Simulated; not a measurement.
Problem. These are the eigenvalues of the occupied orbitals of an atom or ion with whole-number occupations (eV). All-electron calculation, non-relativistic Kohn-Sham, PBE, spin-polarised, spherical densities, point nucleus. Program: a radial shooting solver on a logarithmic mesh with Libxc functionals.

orbital  eigenvalue
1s up     -145602.2
1s down   -145602.2
2s up     -26198.64
2s down   -26198.50
2p up     -25497.33
2p down   -25497.21
3s up     -7018.672
3s down   -7018.612
3p up     -6661.719
3p down   -6661.663
3d up     -5994.365
3d down   -5994.275
4s up     -1962.211
4s down   -1962.124
4p up     -1787.076
4p down   -1786.982
4d up     -1457.866
4d down   -1457.752
4f up     -994.1326
4f down   -994.0242
5s up     -475.9815
5s down   -475.7801
5p up     -400.0810
5p down   -399.8800
5d up     -262.4791
5d down   -262.2601
5f up      -88.0744
5f down    -87.7135
6s up      -82.0354
6s down    -80.4390
6p up      -57.7401
6p down    -55.9393
6d up      -20.3113
6d down    -18.1810
7s up      -10.9694
7d up       -1.3529

Which element is it, and in what charge state? The configuration may be excited. Open shells, if any, are filled with parallel spins first.

Solution. Z = 110, darmstadtium, charge 0: Ds in [Rn] 5f14 6d7 7s1 7d2. The list shows which subshells hold electrons but not how many an open one holds; the 1s level, -5350.8 hartree, gives Z - s = 103.4 by -(Z - s)^2/2, which with screening narrows Z to a few neighbours, and the depths of the outer levels then fix element, charge and occupations together.

Run time: the calculation behind this took 0.33 s (wall time) on one thread (processor not recorded).
